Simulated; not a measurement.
Values are calculated unless marked as measured or tabulated.
No66+, 36 electrons, occupied as [Kr]. Level of theory: Dirac Kohn-Sham, LB94 model potential, spin-unpolarised, spherical densities, finite nucleus; Fermi nuclear charge, rms radius 5.9 fm (estimated from 0.836 A^(1/3) + 0.57 fm) (a radial shooting solver on a logarithmic mesh with Libxc functionals).

Normalised radial functions P(r) = r R(r) (large component), r in bohr:

```
   r/bohr * 3p1/2, o 3d5/2, + 4d5/2 (the largest magnitude, 3.15, reaches the edge; | marks zero, & curves that meet)
 0.000891                             &*
 0.001005                             & *
 0.001133                             & *
 0.001267                             & *
 0.001429                             & *
 0.001611                             & *
 0.001816                             &  *
 0.002048                             &  *
  0.00229                             &  *
 0.002582                             &   *
 0.002911                             &   *
 0.003283                             &   *
 0.003672                             &    *
  0.00414                             &     *
 0.004668                             &     *
 0.005263                             &      *
 0.005934                             &       *
 0.006637                             &       *
 0.007483                             &        *
 0.008437                             &         *
 0.009513                             &          *
  0.01073                             +o          *
    0.012                             |&           *
  0.01353                             |&            *
  0.01525                             |&             *
   0.0172                             |+o             *
  0.01939                             | &             *
  0.02169                             | +o            *
  0.02445                             |  +o           *
  0.02757                             |   +o         *
  0.03108                             |    + o     *
  0.03505                             |     + o *
   0.0392                             |      &  o
   0.0442                             |  *    +   o
  0.04983                           * |        +     o
  0.05618                     *       |          +     o
  0.06335                *            |           +       o
  0.07085           *                 |           +         o
  0.07989       *                     |            +          o
  0.09007    *                        |           +            o
   0.1016  *                          |         +              o
   0.1145  *                          |      +                 o
   0.1281    *                        |  +                   o
   0.1444       *                    +|                    o
   0.1628           *           +     |                 o
   0.1836                *+           |             o
   0.2053              +    *         |          o
   0.2315           +           *     |       o
    0.261          +              *   |    o
   0.2943           +               * |  o
   0.3318             +              *| o
   0.3712                 +           *o
   0.4185                    +        &
   0.4718                        +    &
    0.532                          +  &
   0.5998                            +&
   0.6709                            +&
   0.7564                             &
   0.8529                             &
```

3p1/2: eigenvalue -11220.8 eV, 1 radial node at r = 0.0474 bohr, <r> = 0.115 bohr, 90 % of the charge inside 0.175 bohr. 3d5/2: eigenvalue -8713.2 eV, 0 radial nodes, <r> = 0.121 bohr, 90 % of the charge inside 0.185 bohr. 4d5/2 (empty): eigenvalue -4488.9 eV, 1 radial node at r = 0.140 bohr, <r> = 0.264 bohr, 90 % of the charge inside 0.384 bohr.

Time and hardware: the calculation behind this needed 0.12 s of wall time on one thread (processor not recorded).
